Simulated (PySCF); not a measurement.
Deuteron quadrupole couplings in `C=CC1=C(C(C)C)[P@@H]1=O`

Species: C7H11OP.
Z-matrix (Å and degrees, GFN2-xTB geometry), rows numbered from 1:
```
C 
C   1  1.3303
C   2  1.4250  1  122.37
C   3  1.3563  2  142.06  1   176.91
C   4  1.4740  3  143.44  2    -1.54
C   5  1.5302  4  109.44  3   122.58
C   5  1.5308  4  108.35  3  -116.68
P   4  1.7880  3   67.95  2  -175.05
O   8  1.4655  3  127.33  4  -108.03
H   1  1.0787  2  120.63  3     0.04
H   1  1.0762  2  122.27  3  -179.50
H   2  1.0840  1  121.33  3   179.85
H   5  1.0969  4  109.29  3     2.86
H   6  1.0880  5  110.64  4   -61.30
H   6  1.0888  5  109.97  4    58.68
H   6  1.0873  5  110.24  4   178.47
H   7  1.0876  5  110.52  4    62.46
H   7  1.0887  5  109.84  4   -56.88
H   7  1.0875  5  110.39  4  -177.02
H   8  1.3843  3  111.59  4    99.45
```

Level: PBE0/pcSseg-1 (PySCF, non-relativistic); Q(2H) = 0.00286 b; rigid geometry, the same for H and D, with no vibrational averaging.

Question: Rank these positions by the coupling χzz of a deuteron there, largest first.
A. H10 (vinylic hydrogen)
B. H13 (methine hydrogen)
C. H19 (methyl hydrogen)
D. H11 (vinylic hydrogen)
E. H20 (P–H hydrogen)

Answer: D (226 kHz), A (222 kHz), C (212 kHz), B (197 kHz), E (134 kHz).

What are Vzz, η and χzz (234.96 MHz × Q × Vzz) at all hydrogens?

| atom | bonded to | bond length (Å) | Vzz (au) | η | χzz (kHz) |
| --- | --- | --- | --- | --- | --- |
| H10 | C1 | 1.079 | 0.3297 | 0.04 | 222 |
| H11 | C1 | 1.076 | 0.3360 | 0.04 | 226 |
| H12 | C2 | 1.084 | 0.3198 | 0.06 | 215 |
| H13 | C5 | 1.097 | 0.2926 | 0.01 | 197 |
| H14 | C6 | 1.088 | 0.3135 | 0.02 | 211 |
| H15 | C6 | 1.089 | 0.3113 | 0.02 | 209 |
| H16 | C6 | 1.087 | 0.3153 | 0.02 | 212 |
| H17 | C7 | 1.088 | 0.3130 | 0.03 | 210 |
| H18 | C7 | 1.089 | 0.3094 | 0.03 | 208 |
| H19 | C7 | 1.088 | 0.3153 | 0.03 | 212 |
| H20 | P8 | 1.384 | 0.1997 | 0.02 | 134 |

Average by the element that carries the hydrogen.

on C: 212 kHz over 10 positions, mean bond length 1.086 Å; on P: 134 kHz over 1 position, mean bond length 1.384 Å.

How does χzz go with the bond length over the 10 C–H bonds?

A straight-line fit has a slope of -13.6 kHz for each 0.01 Å, with a correlation coefficient of -0.99, over lengths from 1.076 to 1.097 Å. The longer bonds have the smaller couplings here.

A static deuteron (I = 1) shows a doublet split by (3/2)χ, (3/4)χ(1 + η) and (3/4)χ(1 − η) with the field along z, y and x of the gradient. What are these for H10?

With |χ| = 221.6 kHz and η = 0.043: 332, 173 and 159 kHz, to first order and without motion.

Geometry: GFN2-xTB, one conformer, isolated molecule. GFN2-xTB bond lengths can be off by several hundredths of an ångström, more for odd bonds, and the gradients follow them. The small basis limits the accuracy of the gradients.

These values come from a run that also computed NMR shieldings. The run took 34 s of wall time on Intel Xeon 6975P-C, one thread, shared host with 192 logical CPUs at a one-minute load of 75, and the process peaked at 1.0 GiB of memory.
